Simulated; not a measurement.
I IV, 50 electrons, occupied as [Kr] 4d10 5s2 5p2.

All-electron calculation, Dirac Kohn-Sham, HCTH/407, spin-unpolarised, spherical densities, point nucleus; open shells fill j = l - 1/2 first. Program: a radial shooting solver on a logarithmic mesh with Libxc functionals.

Energy parts (eV):
| part | energy |
|---|---|
| total | -193780.198 |
| kinetic | 205387.765 |
| electron-nucleus | -469326.694 |
| Hartree | 75199.431 |
| exchange-correlation | -5040.700 |

Orbitals (lengths in bohr, moments of r in powers of bohr; <r^-3> diverges for s and p1/2; r(90%) holds 90 % of the orbital's charge):
[
 {"orbital": "1s1/2", "occ.": "2", "eigenvalue (eV)": "-32984.43", "<r>": "0.02723", "<r^-3>": "-", "r(90%)": "0.0490"},
 {"orbital": "2s1/2", "occ.": "2", "eigenvalue (eV)": "-5129.040", "<r>": "0.1168", "<r^-3>": "-", "r(90%)": "0.181"},
 {"orbital": "2p1/2", "occ.": "2", "eigenvalue (eV)": "-4816.770", "<r>": "0.09845", "<r^-3>": "-", "r(90%)": "0.162"},
 {"orbital": "2p3/2", "occ.": "4", "eigenvalue (eV)": "-4518.025", "<r>": "0.1041", "<r^-3>": "5232", "r(90%)": "0.169"},
 {"orbital": "3s1/2", "occ.": "2", "eigenvalue (eV)": "-1062.715", "<r>": "0.3136", "<r^-3>": "-", "r(90%)": "0.461"},
 {"orbital": "3p1/2", "occ.": "2", "eigenvalue (eV)": "-933.3100", "<r>": "0.3037", "<r^-3>": "-", "r(90%)": "0.457"},
 {"orbital": "3p3/2", "occ.": "4", "eigenvalue (eV)": "-876.9566", "<r>": "0.3152", "<r^-3>": "1009", "r(90%)": "0.473"},
 {"orbital": "3d3/2", "occ.": "4", "eigenvalue (eV)": "-648.6778", "<r>": "0.2859", "<r^-3>": "161.7", "r(90%)": "0.449"},
 {"orbital": "3d5/2", "occ.": "6", "eigenvalue (eV)": "-636.7921", "<r>": "0.2896", "<r^-3>": "149.5", "r(90%)": "0.454"},
 {"orbital": "4s1/2", "occ.": "2", "eigenvalue (eV)": "-213.6716", "<r>": "0.7387", "<r^-3>": "-", "r(90%)": "1.07"},
 {"orbital": "4p1/2", "occ.": "2", "eigenvalue (eV)": "-168.3583", "<r>": "0.7706", "<r^-3>": "-", "r(90%)": "1.13"},
 {"orbital": "4p3/2", "occ.": "4", "eigenvalue (eV)": "-157.3454", "<r>": "0.7984", "<r^-3>": "197.4", "r(90%)": "1.17"},
 {"orbital": "4d3/2", "occ.": "4", "eigenvalue (eV)": "-84.2377", "<r>": "0.9052", "<r^-3>": "24.29", "r(90%)": "1.38"},
 {"orbital": "4d5/2", "occ.": "6", "eigenvalue (eV)": "-82.4910", "<r>": "0.9160", "<r^-3>": "22.25", "r(90%)": "1.39"},
 {"orbital": "5s1/2", "occ.": "2", "eigenvalue (eV)": "-46.4723", "<r>": "1.825", "<r^-3>": "-", "r(90%)": "2.62"},
 {"orbital": "5p1/2", "occ.": "2", "eigenvalue (eV)": "-35.2888", "<r>": "2.063", "<r^-3>": "-", "r(90%)": "2.99"},
 {"orbital": "5p3/2", "occ.": "0", "eigenvalue (eV)": "-33.8298", "<r>": "2.133", "<r^-3>": "26.21", "r(90%)": "3.09"}
]

The highest occupied level is 5p1/2 at -35.289 eV. Summed over all electrons, <r^2> = 34.23 bohr^2, which gives a Langevin (diamagnetic) susceptibility term of -27.1 x 10^-6 cm^3/mol. The density falls to 0.001 e/bohr^3 at r = 3.62 bohr. For comparison, the ionisation energy in NIST's Atomic Spectra Database is 40.36 eV (measured). In exact Kohn-Sham theory the highest level is minus the ionisation energy, but local and semilocal functionals leave it too shallow, through self-interaction and a potential that decays too fast; potentials with the right tail come closer.

Beside tabulated values, note that spin-unpolarised runs miss the spin-polarisation part of the exchange energy of open shells.

The run behind this took 0.14 s on one thread (processor not recorded).
